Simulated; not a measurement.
Reactions of CH$_{2}$FNSi (`F[SiH]1C=N1`).

Program: an electronic-structure code. Geometries: PBE0-D4/def2-TZVP. ΔE: electronic, gas phase. CCSD(T)/CBS adds triple-zeta CCSD(T) − MP2 to the extrapolated MP2 energy (def2 sets, frozen cores). This one scheme is used for every species. DFT in def2-TZVPP. B3LYP here is the variant with VWN-RPA as its local correlation; programs differ in this. Elements past krypton have def2 core potentials. For Br, Sn outer-core shells are correlated without core-valence functions, which leaves a few kJ/mol of doubt a bond. Scalar relativity is left out up to krypton. One conformer a species, not always the lowest.

| reaction | CCSD(T)/CBS(def2) (kJ/mol) |
| --- | --- |
| `F[SiH]1C=N1` + `C=N` → `N=C[SiH]1C=N1` + H–F | 132 |
| `F[SiH]1C=N1` + H₂O → `O[SiH]1C=N1` + H–F | ? |
| `F[SiH]1C=N1` + `C[CH2][SnH2][F]` → `CC[Si]1(F)C=N1` + `[F][SnH3]` | -15 |
| `F[SiH]1C=N1` + CH₃OH → `CO[SiH]1C=N1` + H–F | 34 |
| `F[SiH]1C=N1` + `N[SiH](O)CBr` → `BrC[SiH]1C=N1` + `N[SiH](O)F` | -29 |
| `F[SiH]1C=N1` + `NB1OCO1` → `N[Si]1(F)C=N1` + `B1OCO1` | 26 |
| `F[SiH]1C=N1` + HBr → `Br[SiH]1C=N1` + H–F | ? |

(1) Fill in the missing values. (Best estimate.)

Largest T1 diagnostic: 0.016, for `N=C[SiH]1C=N1`.

Results:

(1) The program gave: `F[SiH]1C=N1` + H₂O → `O[SiH]1C=N1` + H–F: +31.7 kJ/mol; `F[SiH]1C=N1` + HBr → `Br[SiH]1C=N1` + H–F: +35.5 kJ/mol.

Wall-clock times of runs on species here (2 to 12 atoms): PBE0-D4/def2-TZVPP single point (19 runs), 0.15 to 6 s each; PBE0-D4/def2-TZVP vibrational analysis (16 runs), 0.8 s to 2.8 min each. They ran on 2 to 4 threads of various AMD EPYC, Arm Neoverse and Intel Xeon processors (where recorded). Some hosts were shared, so the times are rough. The program was a development build.
